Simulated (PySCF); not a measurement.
# Calculated NMR data

All values are calculated (PySCF 2.14): structure optimised with GFN2-xTB, PBE0/pcSseg-1 with gauge-including orbitals. Non-relativistic, fast rotation and ring inversion assumed for equivalent nuclei, no solvent, one computed conformer.

Referencing at the same level of theory: TMS for ¹H, ¹³C. Splittings of carbon signals by F and P are missing where no couplings were computed. Where no couplings were computed, multiplicities follow the n + 1 count of equivalent neighbours, and m marks all less simple cases (inequivalent or close neighbours, rings, F or P nearby). Shifts are as computed. Against solution values, carbons near 30 ppm lie about +3 ppm off and those near 130 ppm about +5 ppm; carbons on Cl a further +6 ppm. Of 1211 compounds with measured shifts, 218 miss one by over three times the rms of a fit or turn the order of signals round; such compounds aren't used in these exercises. Carbons bonded to Cl come out too deshielded. OH and NH positions are gas-phase values without hydrogen bonding to other molecules.

**1.** SMILES CCc1oc(C(C)=O)c(Cl)p1, C7H8ClO2P. ¹H NMR (500 MHz, computed): δ 2.93 (m, 2H), 2.52 (s, 3H), 1.50 (t, 3H). ¹³C{¹H} NMR (computed): δ 215.2 (C), 188.2 (C), 162.5 (C), 158.9 (C), 31.4 (CH2), 30.7 (CH3), 13.0 (CH3).

**2.** `C#C[C@]12C=C[C@]3(C)[C@H]1[C@@H]32`, C9H8. ¹H NMR (500 MHz, computed): δ 6.22 (d, 1H), 5.96 (d, 1H), 4.20 (s, 2H), 1.35 (s, 1H), 1.20 (s, 3H). ¹³C{¹H} NMR (computed): δ 146.0 (CH), 143.3 (CH), 85.5 (C), 73.6 (CH), 65.7 (CH), 46.0 (C), 36.9 (C), 14.4 (CH3).

**3.** SMILES C=CN(N)C(C)(C)C, C6H14N2. ¹H NMR (500 MHz, computed): δ 6.86 (m, 1H), 3.93 (m, 1H), 3.71 (m, 1H), 2.66 (br s, 2H), 1.29 (s, 9H). ¹³C{¹H} NMR (computed): δ 145.2 (CH), 82.8 (CH2), 58.7 (C), 29.4 (CH3).

**4.** `O(C)[Si](F)(OC)C1CC1`, C5H11FO2Si. ¹H NMR (500 MHz, computed): δ 3.95 (s, 6H), 0.47 (m, 2H), 0.31 (m, 2H), -0.54 (m, 1H). ¹³C{¹H} NMR (computed): δ 53.2 (CH3), 1.2 (CH2), -6.3 (CH).

**5.** `C#C[C@@H](C(C)=O)C(F)(F)F`, C6H5F3O. ¹H NMR (500 MHz, computed): δ 3.88 (m, 1H), 2.60 (s, 3H), 2.02 (d, 1H). ¹³C{¹H} NMR (computed): δ 199.9, 133.7, 84.7, 79.4, 55.1, 28.2.

Time and hardware: 5 timed runs behind this (PBE0/pcSseg-1 NMR shielding; inputs of 15 to 22 atoms) took 30 s to 2.9 min of wall time each (median 59 s), on one thread of Arm Neoverse N1 or Arm Neoverse V1 (where recorded). Some hosts were shared, so the times are rough.
